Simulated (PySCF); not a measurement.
A PySCF script (with the pyscf-properties extension) for the NMR shieldings of `BN(B(C)C)B(C)C#C`, C5H12B3N, on a GFN2-xTB geometry:

```python
import basis_set_exchange as bse
import numpy as np
from pyscf import gto, dft
from pyscf.prop import nmr

atoms = """
B     0.736336   -1.864790   -0.543257
N     0.291018   -0.595314   -0.099926
B    -1.134186   -0.308017   -0.230681
C    -2.193060   -1.172414    0.564787
C    -1.623339    0.863426   -1.176328
B     1.182479    0.384678    0.446370
C     0.630865    1.727141    1.094222
C     2.684270    0.169596    0.454789
C     3.883103    0.061287    0.492404
H    -0.043658   -2.641293   -0.951060
H     1.877044   -2.123688   -0.517334
H    -2.622316   -0.575510    1.370106
H    -1.765256   -2.063240    1.017618
H    -3.030116   -1.477536   -0.059859
H    -2.244173    0.461754   -1.976575
H    -2.252394    1.572895   -0.641107
H    -0.811393    1.419078   -1.638718
H    -0.384970    1.628185    1.469478
H     0.619850    2.522969    0.349797
H     1.261897    2.078075    1.908449
H     4.929079   -0.050338    0.517534
"""
names = dict.fromkeys(["B", "N", "C", "H"], "pcSseg-1")
basis = {el: gto.basis.parse(bse.get_basis(n, elements=[el], fmt="nwchem")) for el, n in names.items()}
mol = gto.M(atom=atoms, basis=basis, charge=0, verbose=0)
mf = dft.RKS(mol, xc="PBE0")
mf.grids.level = 2
mf.grids.alignment = dft.numint.BLKSIZE   # the property module wants whole blocks of grid points
mf.conv_tol = 1e-9
mf.kernel()

calc = nmr.RKS(mf)   # GIAO
C = mf.mo_coeff
Co = C[:, mf.mo_occ > 0]
resp = mf.gen_response(singlet=True, hermi=2)
def vind(x):   # induced exchange potential for any number of trial vectors
    d = np.einsum("pi,xij,qj->xpq", C, 2 * x.reshape(-1, C.shape[1], Co.shape[1]), Co, optimize=True)
    return np.einsum("xpq,pi,qj->xij", resp(d - d.transpose(0, 2, 1)), C, Co, optimize=True).ravel()
mo1, _ = nmr.rhf.solve_mo1(calc, with_cphf=vind)
sigma = calc.kernel(mo1)
for i, s in enumerate(sigma):   # ppm
    w = np.linalg.eigvalsh((s + s.T) / 2)
    print("%2d %-2s iso %8.1f  s11 %8.1f  s22 %8.1f  s33 %8.1f" % (i, mol.atom_pure_symbol(i), w.mean(), *w))
```

Task: What are the results?

Result: 
```
 0 B  iso     52.6  s11      1.6  s22     32.6  s33    123.6
 1 N  iso     22.6  s11   -122.0  s22    -24.5  s33    214.3
 2 B  iso     25.1  s11    -45.9  s22     14.9  s33    106.3
 3 C  iso    170.5  s11    152.6  s22    168.5  s33    190.6
 4 C  iso    171.3  s11    152.2  s22    173.5  s33    188.4
 5 B  iso     56.4  s11      5.5  s22     53.3  s33    110.4
 6 C  iso    174.0  s11    160.9  s22    173.7  s33    187.2
 7 C  iso     91.2  s11    -17.3  s22     -3.9  s33    294.9
 8 C  iso     74.3  s11      7.8  s22     22.2  s33    193.0
 9 H  iso     26.3  s11     23.4  s22     26.6  s33     29.1
10 H  iso     25.5  s11     23.1  s22     25.1  s33     28.3
11 H  iso     30.8  s11     28.0  s22     28.8  s33     35.7
12 H  iso     31.0  s11     27.4  s22     29.8  s33     35.8
13 H  iso     30.4  s11     26.8  s22     29.0  s33     35.5
14 H  iso     30.9  s11     27.0  s22     28.9  s33     36.7
15 H  iso     30.6  s11     27.9  s22     29.2  s33     34.7
16 H  iso     31.1  s11     27.3  s22     31.0  s33     35.1
17 H  iso     31.7  s11     26.9  s22     31.8  s33     36.3
18 H  iso     30.9  s11     27.0  s22     30.1  s33     35.7
19 H  iso     30.6  s11     26.3  s22     29.5  s33     36.0
20 H  iso     28.6  s11     24.7  s22     25.3  s33     35.8
```

These numbers come from an equivalent density-fitted implementation of the same equations, which agrees with the script to about 0.01 ppm for H and up to a few tenths of a ppm for heavy atoms, so last digits may differ.

Size and cost of the density-fitted run: 213 basis functions, 2.3 min wall time on 1 thread of an Intel Xeon, shared host; peak memory 0.96 GiB.
